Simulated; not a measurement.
Reactions of `[SiH3][SnH]([Cl])[Cl]`.

Isolated molecules relaxed with PBE0-D4/def2-TZVP; ΔE leaves out vibrations. CCSD(T)/CBS is the MP2 limit (def2-TZVPP, def2-QZVPP) plus CCSD(T) − MP2 in def2-TZVPP, frozen cores. This one scheme is used for every species, atoms too. Functionals use def2-TZVPP. No spin–orbit coupling; open shells (•) take unrestricted orbitals. Spin–orbit coupling would lower the free atoms: a little for Cl, Si; strongly for Sn. Elements past krypton have def2 core potentials. Bonds to Se, Sn are less sure, by a few kJ/mol each and by 10 to 20 or more in all where they break to atoms, as the def2 sets lack core-valence functions. Scalar relativity is left out up to krypton. One conformer a species, not always the lowest.

```csv
reaction,PBE0-D4 (kJ/mol),B2PLYP (kJ/mol),CCSD(T)/CBS(def2) (kJ/mol)
`[SiH3][SnH]([Cl])[Cl]` + `C=C(O)OC` → `[OH][SnH]([Cl])[Cl]` + `C=C([SiH3])OC`,-4,-24,-28
`[SiH3][SnH]([Cl])[Cl]` + `[OH][Sn][OH]` → `[OH][Sn][O][SiH3]` + `[Cl][SnH2][Cl]`,-56,-72,-67
`[SiH3][SnH]([Cl])[Cl]` + H₂S → `[SH][SnH]([Cl])[Cl]` + SiH₄,-21,-28,-26
`[SiH3][SnH]([Cl])[Cl]` + `FC[Se][SiH3]` → `[SiH3]C[Se][SiH3]` + `[F][SnH]([Cl])[Cl]`,-87,-98,-105
`[SiH3][SnH]([Cl])[Cl]` + H₂ → `[SiH3][SnH2][Cl]` + HCl,75,75,79
`[SiH3][SnH]([Cl])[Cl]` → 2 Cl• + 4 H• + Si• + Sn•,2109,2080,2154
```

Largest T1 diagnostic: 0.018, for `[OH][Sn][OH]`.

Wall times of runs on species here (2 to 13 atoms): PBE0-D4/def2-TZVPP single point (16 runs), 0.05 to 12 s each on 2 to 4 threads; CCSD(T)/def2-TZVPP single point (16 runs), 0.1 s to 3.4 min each on 2 to 4 threads, plus one NVIDIA H100 GPU for 2 of the runs. They ran on various AMD EPYC and Arm Neoverse processors (where recorded). Some hosts and some GPUs were shared, and the program was a development build.
